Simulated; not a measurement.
Reactions of C$_{2}$H$_{5}$BSe, SMILES `C=CB[SeH]`.

Computed with an electronic-structure code on PBE0-D4/def2-TZVP structures; ΔE is electronic, products minus reactants. CCSD(T)/CBS adds triple-zeta CCSD(T) − MP2 to the extrapolated MP2 energy (def2 sets, frozen cores). This one scheme is used for every species. Functionals use def2-TZVPP. def2 core potentials past Kr. For Se, Sn outer-core shells are correlated without core-valence functions, which leaves a few kJ/mol of doubt a bond. Scalar relativity is left out up to krypton. One conformer a species, not always the lowest.

| reaction | CCSD/CBS(def2) (kcal/mol) | r2SCAN-D4 (kcal/mol) | B2PLYP (kcal/mol) | CCSD(T)/CBS(def2) (kcal/mol) |
| --- | --- | --- | --- | --- |
| `C=CB[SeH]` + `C[CH2][ZnH]` → `CCB[SeH]` + `C=[CH][ZnH]` | 1.6 | 2.4 | 2.2 | 1.8 |
| `C=CB[SeH]` + disilane → `C=CB[SiH2][SiH3]` + H₂Se | 24.3 | 24.1 | 24.9 | 24.5 |
| `C=CB[SeH]` + `CC=N` → `CC(=N)[SeH]` + `BC=C` | 27.2 | 26.1 | 26.1 | 26.9 |
| `C=CB[SeH]` + `C#CSC` → `CSC#C[SeH]` + `BC=C` | 30.7 | 29.4 | 28.5 | 30.8 |
| `C=CB[SeH]` + `BN(C)[SiH3]` → `BN([SiH3])CC=C` + `B[SeH]` | 11.4 | 12.7 | 12.7 | 11.4 |
| `C=CB[SeH]` + `C=[CH][SnH2][Cl]` → `C=CBC=C` + `[Cl][SnH2][SeH]` | -7.6 | -7.7 | -7.8 | -6.9 |
| `C=CB[SeH]` + `O=C1C[SiH]1[SiH2]O` → `C=CB(O)[SeH]` + `O=C1C[SiH]1[SiH3]` | -6.5 | -7.5 | -6.5 | -6.8 |
| `C=CB[SeH]` + `N[SiH2][AlH2]` → `N[SiH2][AlH][SeH]` + `BC=C` | -10.1 | -9.3 | -9.5 | -9.6 |
| `C=CB[SeH]` + `ClC[SiH2]Cl` → `ClC[SiH2][SeH]` + `C=CBCl` | 5.6 | 5.7 | 5.6 | 5.7 |
| `C=CB[SeH]` + acetylene → `C#C[SeH]` + `BC=C` | 32.4 | 32.6 | 30.9 | 32.8 |

Largest T1 diagnostic: 0.017, for `O=C1C[SiH]1[SiH3]`.

Wall-clock times of runs on species here (3 to 16 atoms): PBE0-D4/def2-TZVPP single point (28 runs), 0.4 to 7.5 s each; r2SCAN-D4/def2-TZVPP single point (28 runs), 0.65 to 9.5 s each; PBE0-D4/def2-TZVP vibrational analysis (21 runs), 4.5 s to 4 min each; CCSD(T)/def2-TZVPP single point (26 runs), 1.1 s to 16 min each. They ran on 2 to 4 threads of various AMD EPYC, Arm Neoverse and Intel Xeon processors (where recorded). Some hosts were shared, so the times are rough. The program was a development build.
